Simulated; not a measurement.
Relative stability

The two ends of one reaction step of C3H13FOSi, singlet (PBE0-D4/def2-TZVP).

A:

Si1  (-0.705, -0.173, -1.106)
C2  (0.861, 0.873, -1.092)
C3  (-2.103, 0.796, -0.332)
C4  (-0.417, -1.777, -0.190)
H5  (-1.034, -0.473, -2.533)
H6  (1.497, 0.002, 2.263)
O7  (0.620, 0.385, 2.380)
H8  (2.473, 0.063, 0.206)
F9  (2.945, -0.361, 0.886)
H10  (1.046, 1.226, -0.071)
H11  (0.764, 1.760, -1.722)
H12  (1.713, 0.305, -1.486)
H13  (-2.281, 1.736, -0.861)
H14  (-1.857, 1.027, 0.708)
H15  (-3.034, 0.224, -0.343)
H16  (-1.301, -2.417, -0.243)
H17  (-0.207, -1.572, 0.863)
H18  (0.424, -2.335, -0.610)
H19  (0.598, 0.709, 3.283)
(Å)

B:

| atom | x (Å) | y (Å) | z (Å) |
| --- | --- | --- | --- |
| Si1 | -0.8491 | -0.8666 | -0.1257 |
| C2 | 2.6270 | 1.6491 | -0.9997 |
| C3 | -2.2205 | -0.2415 | 0.9488 |
| C4 | -1.0707 | -2.6272 | -0.6697 |
| H5 | -0.6352 | 0.0211 | -1.2991 |
| H6 | 0.7059 | 1.0863 | 1.5537 |
| O7 | 0.3628 | 1.9810 | 1.6483 |
| H8 | 2.4685 | 0.6559 | -0.5810 |
| F9 | 0.5290 | -0.8008 | 0.7304 |
| H10 | 3.0740 | 2.2976 | -0.2450 |
| H11 | 1.6724 | 2.0605 | -1.3288 |
| H12 | 3.3011 | 1.5824 | -1.8530 |
| H13 | -1.9891 | 0.7672 | 1.2991 |
| H14 | -2.3687 | -0.8871 | 1.8181 |
| H15 | -3.1590 | -0.2076 | 0.3882 |
| H16 | -1.9676 | -2.7229 | -1.2882 |
| H17 | -1.1809 | -3.2934 | 0.1897 |
| H18 | -0.2172 | -2.9678 | -1.2602 |
| H19 | 0.9173 | 2.5139 | 1.0741 |

Program: an electronic-structure code. Basis: def2-TZVPP. Cores are frozen in the correlated methods. B3LYP uses VWN-RPA correlation.

Task: Which structure is lower at CCSD(T), and by how much? (Judge from chemistry; the value comes from the calculation.)

Result: By the calculation: B, by 1.466 eV (electronic energy, against the other). By their contacts, A is a complex of C₃H₁₀Si (C[SiH](C)C) + H₂O + HF and B is a complex of C₂H₇FSi (C[SiH](C)F) + CH₄ + H₂O.

All methods give the same order:

```tsv
method	E(B) − E(A) (eV)
SPW92	-1.255
PBE-D4	-1.359
BLYP-D4	-1.510
r2SCAN-D4	-1.509
B97M-V	-1.583
PBE0-D4	-1.390
B3LYP-D4	-1.530
r2SCAN0-D4	-1.498
BHLYP-D4	-1.591
CAM-B3LYP-D4	-1.558
wB97X-V	-1.497
wB97M-V	-1.480
B2PLYP	-1.563
PBE-QIDH	-1.445
RPA on PBE	-1.489
HF	-1.798
MP2	-1.449
CCSD	-1.509
CCSD(T)	-1.466
```

T1 diagnostic: at most 0.010.

For scale, one of the runs: CCSD(T)/def2-TZVPP, 379 basis functions, launched by `dft run in.yaml --threads 4 --pin off --events-out ev --progress --plain --max-ram 46080MiB --backend cuda --devices 0, --max-vram 37GiB`. Hardware: 4 CPU threads of an AMD EPYC 7R13 and a share of one NVIDIA H100, shared host. Wall time 18 s; peak host memory 0.92 GiB.
